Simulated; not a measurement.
The numbers below are computed, except where a source is named.
All-electron atom: Es84+ in [Ne] 3s2 3p3 (the NIST ground configuration).

Level of theory: non-relativistic Kohn-Sham, LDA (Slater exchange, Perdew-Wang correlation), spin-unpolarised, spherical densities, point nucleus; relativity is left out, which matters for an element this heavy (a radial shooting solver on a logarithmic mesh with Libxc functionals).

Energy parts (eV):
| part | energy |
|---|---|
| total | -570524.68 |
| kinetic | 570478.96 |
| electron-nucleus | -1176973.60 |
| Hartree | 41038.55 |
| exchange-correlation | -5068.59 |

Orbitals (lengths in bohr, moments of r in powers of bohr; <r^-3> diverges for s and p1/2; r(max) is where P^2 peaks; r(90%) holds 90 % of the orbital's charge):
orbital  occ.  eigenvalue (eV)   r(max)       <r^4>  <r^-3>  r(90%)
1s          2        -124924.6  0.01014   2.436e-07       -  0.0271
2s          2        -28221.21  0.05445  0.00003554       -  0.0961
2p          6        -27706.85  0.04206  0.00002177   36130  0.0852
3s          2        -11844.04   0.1405   0.0008562       -   0.211
3p          3        -11646.51   0.1306   0.0007089    9816   0.203
3d          0        -11345.70  0.09999   0.0004063    1827   0.178
4s          0        -6467.485   0.2709    0.008634       -   0.373

The highest occupied level is 3p at -11646.5 eV. Virial ratio -V/T = 2.00008.

Timing: the run behind this needed 0.05 s (wall time) on one thread (processor not recorded).
